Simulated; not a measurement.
A set of 12 reactions (group exchange), with CCSD(T)/CBS values in kJ/mol:

```csv
reaction,ΔE
`F[SiH](F)S` + `NC(F)O[SiH2]F` → `F[SiH2]O[SiH](F)F` + `NC(F)S`,-63.0
`C=[N][AlH][NH2]` + `O=CC=O` → `[NH2][AlH][CH]=O` + `C=NC=O`,74.4
`OBOCO` + `CCC` → `CC(C)BO` + `OCO`,133.0
`CC[O][SnH3]` + `CNBF` → `FBN[CH2][SnH3]` + `CCO`,45.4
`N=C(F)CCl` + `C=C=C` → `C=C=CCCl` + `N=CF`,9.0
`NCSP` + `S[PH][GaH2]` → `P[PH][GaH2]` + `NCSS`,49.7
`C[SiH](Cl)Cl` + `C/C=C/I` → `C/C=C(\C)I` + `Cl[SiH2]Cl`,44.6
`C[SiH2][NH][GeH3]` + `F[SiH2]F` → `F[SiH](F)[GeH3]` + `C[SiH2]N`,7.3
`[AlH2][O]C[SiH2][SiH3]` + `BOB[SiH3]` → `BOB[SiH2][AlH2]` + `OC[SiH2][SiH3]`,124.4
`C[C@H]1O[Si@H]1F` + `C=CC(F)F` → `C/C=C/C(F)F` + `F[SiH]1CO1`,2.0
`[AlH2][CH2]C(Cl)Cl` + `BF` → `F[BH][AlH2]` + `CC(Cl)Cl`,56.5
`COB(Br)OC` + `CC(O)S` → `COB(C)Br` + `COC(O)S`,120.5
```

Program: an electronic-structure code. Geometries: PBE0-D4/def2-TZVP. ΔE: electronic, gas phase. CCSD(T)/CBS is the MP2 limit (def2-TZVPP, def2-QZVPP) plus CCSD(T) − MP2 in def2-TZVPP, frozen cores. This one scheme is used for every species. Double bonds are as drawn, so ΔE can hold a change between cis and trans. Functionals use def2-TZVPP. B3LYP here is the variant with VWN-RPA as its local correlation; programs differ in this. Elements past krypton have def2 core potentials. For Br, Ga, Ge, I, Sn outer-core shells are correlated without core-valence functions, which leaves a few kJ/mol of doubt a bond. Scalar relativity is left out up to krypton. One conformer a species, not always the lowest. Close contacts that the SMILES don't draw, and that count in the energies: Ga···S 2.53 Å in `S[PH][GaH2]`; Cl···Al 2.53 Å in `[AlH2][CH2]C(Cl)Cl`.

Question: Give the mean, mean absolute and largest difference (level minus CCSD(T)/CBS, kJ/mol) for: r2SCAN-D4, PBE0-D4, B3LYP-D4, ωB97M-V, B2PLYP, PBE, r2SCAN, PBE0, B3LYP, HF/def2-TZVPP, SCS-MP2/def2-TZVPP, SCS-MP2/def2-QZVPP, MP2/CBS(def2), CCSD/CBS(def2). (Estimate.)

Answer: the program gave:
```csv
level,mean,mean absolute,largest
r2SCAN-D4,-1.2,6.2,-14.9
PBE0-D4,-4.7,7.1,-24.8
B3LYP-D4,-1.0,2.8,-6.2
ωB97M-V,1.2,3.5,8.2
B2PLYP,1.0,2.3,7.9
PBE,-7.9,10.7,-37.3
r2SCAN,-1.3,6.3,-15.2
PBE0,-5.0,7.9,-25.5
B3LYP,-1.6,4.8,9.8
HF/def2-TZVPP,5.9,10.4,25.4
SCS-MP2/def2-TZVPP,3.7,5.0,16.8
SCS-MP2/def2-QZVPP,3.3,5.1,15.9
MP2/CBS(def2),2.3,3.5,10.9
CCSD/CBS(def2),0.5,1.8,-5.2
```

The largest T1 diagnostic in the set is 0.017, for `BOB[SiH2][AlH2]` (customary mark 0.02).

CCSD(T)/CBS is a level of theory with its own doubt, and the functionals carry their triple-zeta basis error, so these figures describe this set and don't rank the functionals.

Wall times of runs on species here (4 to 14 atoms): PBE0-D4/def2-TZVPP single point (48 runs), 0.3 to 6.5 s each on 2 to 4 threads, plus one NVIDIA H100 GPU for one of the runs; B97M-V/def2-TZVPP single point (39 runs), 1.1 to 19 s each on 2 to 4 threads, plus one NVIDIA H100 GPU for one of the runs; MP2/def2-QZVPP single point (41 runs), 6 to 55 s each on 2 to 4 threads, plus one NVIDIA H100 GPU for one of the runs; PBE0-D4/def2-TZVP vibrational analysis (39 runs), 2.1 s to 5.1 min each on 2 to 4 threads, plus one NVIDIA H100 GPU for one of the runs. They ran on various AMD EPYC, Arm Neoverse and Intel Xeon processors (where recorded). Some hosts and some GPUs were shared, and the program was a development build.
